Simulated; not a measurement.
6 gas-phase steps of group 14 species, written in SMILES but for small gases and atoms, in each of which the number of molecules changes (small partners taken up: none; given off: none). Reaction energies in kcal/mol, right side less left side, on B3LYP-D3(BJ)/def2-SVP stationary points reached from drawn starts (curvature not checked).

```csv
row,step,r2SCAN/def2-TZVPP,wB97M-V/def2-TZVPP
1,O[Si](O)(O)O[Si](O)(O)O + F.O.O → F.O.O.O[Si](O)(O)O[Si](O)(O)O,-16.7,-16.8
2,2 O1[SiH2]O[SiH2]O[SiH2]O[SiH2]O[SiH2]O[SiH2]1 → 3 O1[SiH2]O[SiH2]O[SiH2]O[SiH2]1,3.8,7.6
3,Cl[Si](Cl)(Cl)[Si](Cl)(Cl)Cl → Cl[Si]Cl + Cl[Si](Cl)(Cl)Cl,37.7,32.7
4,[SiH3][Si]([SiH3])([SiH3])[SiH3] → [SiH2] + [SiH3][SiH]([SiH3])[SiH3],66.2,59.3
5,C[CH](C)[Ge]([OH])([OH])[OH] → [OH][Ge]([OH])[OH] (multiplicity 2) + C[CH]C (multiplicity 2),70.5,80.0
6,CCO[SiH](C)OCC → CCO[SiH](C)[O] (multiplicity 2) + [CH2]C (multiplicity 2),89.2,?
```

No zero-point or thermal terms; singlets are restricted closed shells; open shells are unrestricted; no spin–orbit coupling. One arrangement of each flexible species, with no search for the lowest. No counterpoise correction.

Run with Gaussian orbitals. All values are computed, each at the level named.

The rows were drawn at random from the listed steps of this kind that kept their bonds on relaxing, hold no state known to be excited and show no strong spin contamination (nor T1 past 0.05 where coupled cluster ran); restricted singlets weren't searched for lower solutions, and sets that span under 5 kcal/mol aren't shown. They stand in the order of the third column.

Fit a straight line y = a + b·x through the complete rows, with x the r2SCAN/def2-TZVPP and y the wB97M-V/def2-TZVPP value, and use it for row 6. How does it compare with the computed value?

Means over the 5 complete rows: x 32.30, y 32.56. Σ(x − x̄)(y − ȳ) = 5849.45 and Σ(x − x̄)² = 5850.86, so b = 1.000 and a = 32.56 − 1.000 × (32.30) = 0.26 kcal/mol. The residuals have rms 5.95 and median size 5.26 kcal/mol; without the fit y − x has mean 0.26 and median -0.10 kcal/mol. For row 6 the line gives 0.26 + 1.000 × (89.2) = 89.5 kcal/mol, an extrapolation past the fitted range. The computed wB97M-V/def2-TZVPP value is 98.7 kcal/mol, 9.2 kcal/mol above the line. Taking y = x would miss by 9.5 kcal/mol, so here the line does better. wB97M-V/def2-TZVPP is a functional with errors of its own, not an exact or measured value.
